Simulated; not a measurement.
Results of a calculation; reference values are marked as such.
All-electron atom: No+ in [Rn] 5f14 7s1. Level of theory: non-relativistic Kohn-Sham, PBE, spin-polarised, spherical densities, point nucleus; open shells are filled with parallel spins first (spin-orbit coupling, left out, can overturn this in heavy ions); relativity is left out, which matters for an element this heavy (a radial shooting solver on a logarithmic mesh with Libxc functionals). Some entries of the table are withheld. Estimate them.

orbital  occ.  eigenvalue (eV)  <1/r> (bohr^-1)  r(max) (bohr)
1s up       1        -124464.6            101.4       0.009840
1s down     1        -124464.6            101.4       0.009840
2s up       1        -22038.41            24.16        0.05309
2s down     1        -22038.41            24.16        0.05309
2p up       3        -21397.51            24.21        0.04103
2p down     3        -21397.51            24.21        0.04103
3s up       1        -5738.021            9.603         0.1426
3s down     1        -5738.020            9.603         0.1426
3p up       3        -5417.091            9.575         0.1333
3p down     3        -5417.090            9.575         0.1333
3d up       5        -4817.344            9.539         0.1034
3d down     5        -4817.343            9.539         0.1034
4s up       1        -1520.798            4.441         0.3068
4s down     1        -1520.794            4.441         0.3068
4p up       3        -1367.081            4.372         0.3026
4p down     3        -1367.076            4.372         0.3026
4d up       5        -1078.963            4.237         0.2887
4d down     5        -1078.959            4.237         0.2887
4f up       7        -675.2664            4.036         0.2400
4f down     7        -675.2632            4.036         0.2400
5s up       1        -332.8920            2.125         0.6140
5s down     1        -332.8870            2.125         0.6140
5p up       3        -269.4742            2.036         0.6276
5p down     3        -269.4686            2.036         0.6276
5d up       5        -156.4169            1.838         0.6599
5d down     5        -156.4086            1.839         0.6599
6s up       1         -46.4204           0.8645          1.331
6s down     1         -46.3507           0.8655          1.331
6p up       3         -29.5493              (1)          1.463
6p down     3         -29.4329              (2)          1.462
5f up       7         -21.7742            1.364         0.7563
5f down     7         -21.7476            1.365         0.7562
7s up       1          -8.2650           0.2999          3.637

Answer. 
(1) 6p up <1/r> (bohr^-1): 0.7552
(2) 6p down <1/r> (bohr^-1): 0.7575

Run time: the calculation behind this took 0.28 s on one thread (processor not recorded).
